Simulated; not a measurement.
BClH3NSi, SMILES `ClB1N[SiH2]1`. The species carries charge 0 and has multiplicity 1.

```json
{"atom": "Cl1", "x (Å)": "-1.996", "y (Å)": "-1.933", "z (Å)": "-0.294"}
{"atom": "B2", "x (Å)": "-0.740", "y (Å)": "-0.744", "z (Å)": "-0.157"}
{"atom": "N3", "x (Å)": "-0.332", "y (Å)": "0.158", "z (Å)": "0.801"}
{"atom": "Si4", "x (Å)": "0.772", "y (Å)": "0.370", "z (Å)": "-0.556"}
{"atom": "H5", "x (Å)": "-0.600", "y (Å)": "0.445", "z (Å)": "1.730"}
{"atom": "H6", "x (Å)": "2.189", "y (Å)": "0.015", "z (Å)": "-0.290"}
{"atom": "H7", "x (Å)": "0.707", "y (Å)": "1.689", "z (Å)": "-1.234"}
```

Task: What are the harmonic wavenumbers in cm⁻¹ at PBE0-D4/def2-TZVP (finite differences of forces, unscaled)? (Best estimate.)

Result: the program gave: 247, 257, 444, 561, 627, 657, 671, 744, 939, 976, 1026, 1439, 2220, 2229, 3598.

Task: Is this a minimum?

Result: Yes, all 15 modes are real.

Task: Give the ideal-gas thermochemistry at 298.15 K and 1 bar (rigid rotor, harmonic oscillator; point group Cs, symmetry number 1).

Result: Zero-point energy 99.5 kJ/mol; H(298) − E = 114.8 kJ/mol; entropy 300.5 J/(mol·K), of which translation 165.2, rotation 108.3, vibration 27.1; G(298) − E = 25.2 kJ/mol.

Wall-clock times of runs on this molecule (7 atoms): PBE0-D4/def2-TZVP relaxation, 23 s; PBE0-D4/def2-TZVP vibrational analysis, 70 s. They ran on 2 threads of AMD EPYC 7B13. The hosts were shared with other jobs. The program was a development build.
